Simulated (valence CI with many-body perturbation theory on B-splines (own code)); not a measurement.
# Sensitivity of CI+MBPT for Rf64+

Calculated by relativistic CI+MBPT: four valence electrons over a frozen Dirac-Fock core [Kr], radial functions for each j: 6 s, 6 p, 5 d, 5 f, 1 g, with the one-electron correlation potential Σ1, the two-electron term Σ2, the three-electron term Σ3, Breit, model QED; selected CI, second order for the rest, scaled by the run's own slope (own B-spline code, finite nucleus).

The last digits are not significant, and no measured levels were compared; by estimate large intervals hold to a few tenths of a per cent, small ones and those within an open d or f shell to about a per cent. The list stops below the first excitations out of the core. Only levels of the ground parity were solved; by the run's estimate the other parity begins above the list, which can be wrong where configurations are misplaced.

The reference run has the lowest level (4d3/2^4) J=0 and an ionisation energy of 4490.71 eV. Its largest variational space holds 8038 state functions.

Levels are named by their leading jj configuration (3d3/2^4 stands for four electrons in 3d with j = 3/2), which in mixed levels can hold well under half, so a name can repeat and another be missing. Letters in brackets count levels of one name in rising energy.

Changed runs:
A. three-electron term on → off
B. factor on the speed of light 1 → 100; QED terms on → off
C. correlating orbitals by l 3 3 3 3 1 → 4 4 3 0 0; averaging of valence orbitals over low configurations on → off
D. factor on the speed of light 1 → 0.9 (bad on purpose)

Excitation energies of the reference run in cm⁻¹, and shifts in cm⁻¹:

```csv
Level,Reference,A,C,D
(4d3/2^3 4d5/2) J=1,832640,-568,-479,+217323
(4d3/2^3 4d5/2) J=4,897031,+300,+69,+216500
(4d3/2^3 4d5/2) J=2,916803,+80,+503,+218123
(4d3/2^3 4d5/2) J=3,931006,+410,+510,+217872
(4d3/2^2 4d5/2^2) J=2,1706540,-591,-428,
(4d3/2^2 4d5/2^2) J=0,1710940,+209,-606,
(4d3/2^2 4d5/2^2) J=4 [a],1729090,-308,-394,
(4d3/2^2 4d5/2^2) J=3 [a],1736850,+34,-252,
(4d3/2^2 4d5/2^2) J=5,1756580,+195,-127,
(4d3/2^2 4d5/2^2) J=6,1774770,+113,+10,
(4d3/2^2 4d5/2^2) J=1,1784440,+313,+431,
(4d3/2^2 4d5/2^2) J=3 [b],1794510,+435,+498,
Ionisation energy (eV),4490.71,+0.08,-0.17,+20.96
```

A blank means that the level has no clear partner in that run.

Run B ends with another lowest level, (4d3/2^2 4d5/2^2) J=0, and an ionisation energy of 4392.95 eV.

Timing: 5 timed runs behind this took 29 to 35 s of wall time each (median 34 s), on one thread of Arm Neoverse V1. The hosts were shared, so the times are rough.
